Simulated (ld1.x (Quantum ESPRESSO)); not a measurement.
**Scattering properties, TM potential for technetium**

- Element: technetium
- Generator: ld1.x (Quantum ESPRESSO) 7.5
- Type: norm-conserving Troullier–Martins (Kleinman–Bylander form)
- Functional: PBE
- Relativity: scalar-relativistic
- Frozen core: [Kr]
- Valence charge: 7
- Reference configuration: 4d5 5s1 5p1
- Partial waves: 5s (bound): rc 2.35 bohr; 5p (bound): rc 3.50 bohr; 4d (bound): rc 2.10 bohr
- Local potential: the d channel
- Core correction: a·sin(br)/r model core inside 1.50 bohr

The phase is arctan(r·u′/u) with u = r·R(r), unwrapped; energies in Ry, scanned from -3 to 5 Ry. A pole is an energy at which the radial function vanishes at the test radius. The pseudo phase is shifted by a multiple of π to meet the all-electron one at the reference energy, and phase errors are pseudo minus all-electron; the curves can meet again beyond the range given. Levels narrower than the energy grid can be missing from the lists of poles. Where the grid stepped over a known ghost or core level, its pole and its step of π were put in at the level’s energy.

Q: For each channel, where are the poles, and over which energies does the pseudopotential scatter like the atom?

A:

| channel | radius (bohr) | reference energy (Ry) | poles, all-electron | poles, pseudo | unbroken range about the reference energy with phases within 0.05 rad | phase error 1 Ry above the reference energy (rad) |
| --- | --- | --- | --- | --- | --- | --- |
| s | 3.79 | -0.44 | 0.08, 3.86 | 0.08, 3.01 | below 1.1 | -0.009 |
| p | 3.79 | -0.15 | 0.76, 4.70 | -1.45, 0.76, 4.24 | -1.4 to 2.0 | -0.001 |
| d | 3.79 | -0.59 | -0.54, 2.08 | -0.54, 2.11 | below 3.5 | +0.007 |

Note: ghost states, extra bound levels that the all-electron valence spectrum of the same l lacks: s at -74.0 eV, p at -19.8 eV. A true bound ghost makes a file unfit for plane-wave use.

Phases in the d channel:

```csv
E (Ry),all-electron,pseudo
-3.00,1.417,1.417
-2.52,1.403,1.403
-2.04,1.383,1.383
-1.56,1.353,1.353
-1.08,1.293,1.293
-0.60,-1.084,-1.084
-0.12,-1.889,-1.888
0.36,-2.229,-2.223
0.84,-3.805,-3.781
1.32,-4.495,-4.488
1.80,-4.659,-4.654
2.28,-4.745,-4.740
2.76,-4.823,-4.814
3.24,-4.942,-4.921
3.72,-5.363,-5.236
4.20,-7.252,-7.049
4.68,-7.649,-7.614
```

The calculation behind this needed 1.6 s of wall time on one thread (processor not recorded).
